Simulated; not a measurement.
Stepwise reaction of `CC1=CC(C(F)(F)F)=[O+][Ti-]([Cl])([Cl])([Cl])[O]1` with water, as a gas-phase model of exchange steps in deposition or etching. ΔE in kJ/mol.

Isolated molecules relaxed with PBE0-D4/def2-TZVP; ΔE leaves out vibrations. CBS: MP2 limit from def2 TZ/QZ plus the TZ coupled-cluster correction, frozen cores. This one scheme is used for every species. DFT in def2-TZVPP. B3LYP here is the variant with VWN-RPA as its local correlation; programs differ in this. For Ti outer-core shells are correlated without core-valence functions, which leaves a few kJ/mol of doubt a bond. Scalar relativity is left out up to krypton. One conformer a species, not always the lowest.

```tsv
step	reaction	PBE-D4	B3LYP-D4	ωB97M-V	CCSD(T)/CBS
1	`CC1=CC(C(F)(F)F)=[O+][Ti-]([Cl])([Cl])([Cl])[O]1` + H₂O → `CC1=CC(C(F)(F)F)=[O+][Ti-]([OH])([Cl])([Cl])[O]1` + HCl	21.4	18.1	12.3	20.2
3	`CC1=CC(C(F)(F)F)=[O+][Ti-]([OH])([OH])([Cl])[O]1` + H₂O → `CC1=CC(C(F)(F)F)=[O+][Ti-]([OH])([OH])([OH])[O]1` + HCl	34.2	32.0	29.4	33.6
```

(1) Give the row of step 2, `CC1=CC(C(F)(F)F)=[O+][Ti-]([OH])([Cl])([Cl])[O]1` + H₂O → `CC1=CC(C(F)(F)F)=[O+][Ti-]([OH])([OH])([Cl])[O]1` + HCl. (An estimate is asked.)

(2) By hand: ΔE of the 3 steps together at CCSD(T)/CBS.

## Answers

(1) The calculation gave: 
| step | reaction | PBE-D4 | B3LYP-D4 | ωB97M-V | CCSD(T)/CBS |
| --- | --- | --- | --- | --- | --- |
| 2 | `CC1=CC(C(F)(F)F)=[O+][Ti-]([OH])([Cl])([Cl])[O]1` + H₂O → `CC1=CC(C(F)(F)F)=[O+][Ti-]([OH])([OH])([Cl])[O]1` + HCl | 18.3 | 16.9 | 13.1 | 21.5 |

(2) (20.2) + (21.5) + (33.6) = 75.3 kJ/mol, or 25.1 kJ/mol a step.

In ΔE step 1 is the lowest and step 3 the highest. All are uphill at CCSD(T)/CBS. PBE-D4 differs from CCSD(T)/CBS by -3.2 to 1.2 kJ/mol a step. Isolated molecules leave out the surface, adducts and barriers. Largest T1 diagnostic: 0.022.

Wall times of runs on species here (2 to 21 atoms): PBE0-D4/def2-TZVP vibrational analysis (2 runs), 0.8 to 1.5 s each on 2 threads; CCSD(T)/def2-TZVPP single point (6 runs), 0.25 s to 1.9 min each on 2 to 11 threads, plus one NVIDIA H100 GPU for 4 of the runs. The processor was AMD EPYC 7R13 (where recorded). Some hosts were shared, so the times are rough. The program was a development build.
